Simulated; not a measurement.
`[CH3][Ge]([OH])([F])[Cl]` + H₂O → `[CH3][Ge]([OH])([OH])[Cl]` + H–F at 600 K and 1 bar (formal hydrolysis of a Ge–F bond).

Computed with an electronic-structure code on PBE0-D4/def2-TZVP structures; ΔE is electronic, products minus reactants. CBS: MP2 limit from def2 TZ/QZ plus the TZ coupled-cluster correction, frozen cores. This one scheme is used for every species. For Ge outer-core shells are correlated without core-valence functions, which leaves a few kJ/mol of doubt a bond. Scalar relativity is left out up to krypton. Each species was taken in one conformer, which may not be the lowest.

```json
{"species": "`[CH3][Ge]([OH])([F])[Cl]`", "CCSD(T)/CBS energy (Eh)": "-2751.44935", "H − E (kJ/mol)": "205.7", "S (J/(mol·K))": "457.8"}
{"species": "H₂O", "CCSD(T)/CBS energy (Eh)": "-76.37941", "H − E (kJ/mol)": "76.8", "S (J/(mol·K))": "212.8"}
{"species": "`[CH3][Ge]([OH])([OH])[Cl]`", "CCSD(T)/CBS energy (Eh)": "-2727.42264", "H − E (kJ/mol)": "240.8", "S (J/(mol·K))": "477.7"}
{"species": "H–F", "CCSD(T)/CBS energy (Eh)": "-100.39570", "H − E (kJ/mol)": "42.3", "S (J/(mol·K))": "194.0"}
```

H − E and S are ideal-gas, rigid-rotor, harmonic terms from PBE0-D4/def2-TZVP, for one conformer and one mirror image of each species. 1 Eh = 2625.50 kJ/mol, R = 8.31446 J/(mol·K).

By hand: ΔE, ΔH, ΔS and ΔG.

ΔE = (-2727.42264) + (-100.39570) − (-2751.44935) − (-76.37941) = 0.01042 Eh = 27.4 kJ/mol. Δ(H − E) = 240.8 + 42.3 − 205.7 − 76.8 = 0.6, so ΔH = 28.0 kJ/mol. ΔS = 477.7 + 194.0 − 457.8 − 212.8 = 1.1 J/(mol·K). ΔG = 28.0 − 600 × (1.1)/1000 = 27.3 kJ/mol.

By hand: the equilibrium constant, and the temperature at which ΔG would vanish if ΔH and ΔS stayed fixed.

log₁₀ K = −ΔG/(RT ln 10) = -2.4. ΔG = 0 at ΔH/ΔS = 25455 K, far beyond where these terms or the molecules hold.

The number of gas molecules stays the same, so ΔS is small and ΔH decides. A doubt of 5 kJ/mol in ΔE shifts log₁₀ K by 0.4 here. Other conformers and mirror images would add mixing entropy, several J/(mol·K) or more a flexible species. These are equilibria of isolated gas molecules and say nothing of rates. Largest T1 diagnostic: 0.011 (customary marks: 0.02 for closed shells, 0.045 for open ones).

Wall times of runs on species here (2 to 10 atoms): PBE0-D4/def2-TZVP relaxation (4 runs), 0.76 to 51 s each on 2 to 4 threads, plus one NVIDIA H100 GPU for one of the runs; PBE0-D4/def2-TZVP vibrational analysis (4 runs), 0.8 s to 3.1 min each on 2 to 4 threads, plus one NVIDIA H100 GPU for one of the runs. The processor was AMD EPYC 7R13 (where recorded). Some hosts and some GPUs were shared, and the program was a development build.
